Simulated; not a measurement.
Relaxed structures of CH$_{4}$BNSi, singlet (PBE0-D4/def2-TZVP; forces vanish, vibrations not checked; lower isomers may exist, and structures with a doubtful reference or unclear bonds are left out; Å). Computed with an electronic-structure code (basis: def2-TZVPP); correlated methods freeze the cores.

**Question.** Rank them by CCSD(T) energy, lowest first, and give each one's height above the lowest. Links in brackets join atoms within 1.22 times the sum of their covalent radii (1.1 for two metals). (Judge from chemistry; the value comes from the calculation.)
A.
CH₄BNSi ([NH3][C]1[BH][Si]1)
```
8
angstrom
B -0.5819 1.1336 0.2047
Si -2.2621 0.0438 0.3242
C -0.5250 -0.2948 0.2062
N 0.4743 -1.4056 0.1417
H 1.1290 -1.3481 0.9233
H 0.0088 2.1659 0.1600
H 1.0219 -1.3496 -0.7185
H 0.0101 -2.3176 0.1730
```
B.
CH₄BNSi ([NH2][C]1[BH][SiH]1)
```
8
angstrom
B -1.0743 0.7850 0.4087
Si 0.4153 1.5920 -0.3349
C 0.0768 -0.0998 -0.0251
N 0.3702 -1.4036 -0.0349
H 1.5613 2.3422 -0.9190
H -2.1565 0.7574 0.8967
H 1.2429 -1.7436 -0.3953
H -0.2786 -2.0848 0.3191
```
C.
CH₄BNSi ([NH2][Si]1[BH][CH]1)
```
8
angstrom
B 0.1750 1.7304 -0.2546
Si 0.3181 -0.1453 -0.1338
C -0.9335 0.9412 0.3411
N 0.5392 -1.8134 -0.0700
H 0.5740 2.8090 -0.5485
H -1.8975 1.1946 0.7652
H 1.3683 -2.2690 -0.4110
H -0.1436 -2.4476 0.3117
```
D.
CH₄BNSi ([NH2][C]1[BH]2[H][Si]21)
```
8
angstrom
B 0.0246 1.1667 -0.1222
Si -1.7231 0.3978 0.7390
C -0.1883 -0.2608 0.1108
N 0.4977 -1.3933 -0.0889
H 0.8380 1.9166 -0.5609
H -0.9819 1.8455 0.2663
H 1.4110 -1.3836 -0.5058
H 0.1222 -2.2889 0.1617
```

**Answer.** By the calculation: C (0.000 eV), D (0.242 eV), B (1.026 eV), A (1.869 eV). Heights count from the lowest.

The T1 diagnostic stays at or below 0.016.

For scale, one of the runs: CCSD(T)/def2-TZVPP, 191 basis functions, launched by `dft run in.yaml --threads 2 --pin off --events-out ev --progress --plain --max-ram 4352MiB`. Time: 45 s of wall clock on 2 CPU threads of an Arm Neoverse V1; the host was shared. Peak host memory: 2 GiB.
